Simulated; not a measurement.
All-electron atom: Es8+ in [Rn] 5f5 (the NIST ground configuration). Method: scalar-relativistic Kohn-Sham, LDA (Slater exchange, Perdew-Wang correlation), spin-polarised, spherical densities, finite nucleus; open shells are filled with parallel spins first (spin-orbit coupling, left out, can overturn this in heavy ions); Fermi nuclear charge, rms radius 5.85 fm (estimated from 0.836 A^(1/3) + 0.57 fm); computed with a radial shooting solver on a logarithmic mesh with Libxc functionals.

Unscreened Slater integrals over Kohn-Sham orbitals (hartree). They are taken over the spin-up orbitals.

F0(5f,5f): 0.96161
F2(5f,5f): 0.49415
F4(5f,5f): 0.32935
F6(5f,5f): 0.24444
F0(5f,6p): 0.74557
F2(5f,6p): 0.32641
G2(5f,6p): 0.17722
G4(5f,6p): 0.13982
F0(5f,6s): 0.83464
G3(5f,6s): 0.23759
F0(5f,5d): 1.0636
F2(5f,5d): 0.53429
F4(5f,5d): 0.35422
G1(5f,5d): 0.65479
G3(5f,5d): 0.41015
G5(5f,5d): 0.29503
F0(6p,6p): 0.65308
F2(6p,6p): 0.36076
F0(6p,6s): 0.69971
G1(6p,6s): 0.44065
F0(6p,5d): 0.78313
F2(6p,5d): 0.28158
G1(6p,5d): 0.080995
G3(6p,5d): 0.080056
F0(6s,6s): 0.76499
F0(6s,5d): 0.88991
G2(6s,5d): 0.15596
F0(5d,5d): 1.2108
F2(5d,5d): 0.64194
F4(5d,5d): 0.43954

Derived for the open shells (J is the average intra-shell exchange parameter used in DFT+U). 5f: F4/F2 = 0.667, F6/F2 = 0.495, J = (286 F2 + 195 F4 + 250 F6)/6435 = 0.04144 hartree.

Time and hardware: the run behind this took 0.23 s (wall time) on one thread (processor not recorded).
